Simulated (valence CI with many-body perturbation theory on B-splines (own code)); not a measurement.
**Cf⁹¹⁺: what the settings do**

Computed by valence CI with perturbative core correlation (CI+MBPT): five valence electrons over a frozen Dirac-Fock core [He], radial functions for each j: 6 s, 6 p, 5 d, 3 f, 1 g, with the one-electron correlation potential Σ1 (screened to all orders), the two-electron term Σ2, the three-electron term Σ3, Breit, model QED; selected single and double excitations, second order for the rest, scaled by the run's own slope (own B-spline code, finite nucleus).

The last digits are not significant, and no measured levels were compared; by estimate large intervals hold to a few tenths of a per cent, small ones and those within an open d or f shell to about a per cent. Among the levels kept, up to 1900 cm⁻¹ of a level comes from second order outside the variational space, and about a tenth of that is noise between levels of different J, which matters for small intervals.

The reference run has the lowest level (2s^2 2p1/2^2 2p3/2) J=3/2 and an ionisation energy of 30457.9 eV. Its largest variational space holds 10000 state functions.

Levels are named by their leading jj configuration (3d3/2^4 stands for four electrons in 3d with j = 3/2), which in mixed levels can hold well under half, so a name can repeat and another be missing. Letters in brackets count levels of one name in rising energy.

Changed runs:
A. size limit of the variational space 10000 → 1500; second order for the rest on → off
B. correlating orbitals by l 3 3 3 2 1 → 3 6 5 0 1
C. cutoff of virtual states (hartree) 19208 → 30720
D. highest l in the core sums 6 → 2 (bad on purpose)

Excitation energies of the reference run in eV, and shifts in cm⁻¹:

```csv
Level,Reference,A,B,C,D
(2s^2 2p1/2 2p3/2^2) J=3/2,5424,+6142,-840,+232,+400
(2s^2 2p1/2 2p3/2^2) J=5/2,5443,+402,-96,+235,+400
(2s^2 2p1/2 2p3/2^2) J=1/2,5531,-308,+137,+236,+400
(2s 2p1/2^2 2p3/2^2) J=5/2,5979,+2485,-1083,+486,-354
(2s 2p1/2^2 2p3/2^2) J=1/2,6141,+2023,-57,+492,-354
(2s 2p1/2^2 2p3/2^2) J=3/2,6142,+10211,+449,+495,-354
(2s^2 2p3/2^3) J=3/2,10980,+1611,-531,+475,+791
(2s 2p1/2 2p3/2^3) J=3/2 [a],11454,+1590,-1363,+701,+45
(2s 2p1/2 2p3/2^3) J=5/2,11496,+4387,-804,+712,+46
(2s 2p1/2 2p3/2^3) J=1/2,11611,+2025,-151,+718,+46
(2s 2p1/2 2p3/2^3) J=3/2 [b],11613,+4207,+292,+716,+45
(2p1/2^2 2p3/2^3) J=3/2,12225,+4300,-1532,+899,-700
Ionisation energy (eV),30457.9,-1.4,-0.31,+0.0067,+0.047
```

Run times: 5 timed runs behind this took 3.3 to 11 s of wall time each (median 10 s), on one thread of Arm Neoverse V1. The hosts were shared with other jobs, which can slow a run.
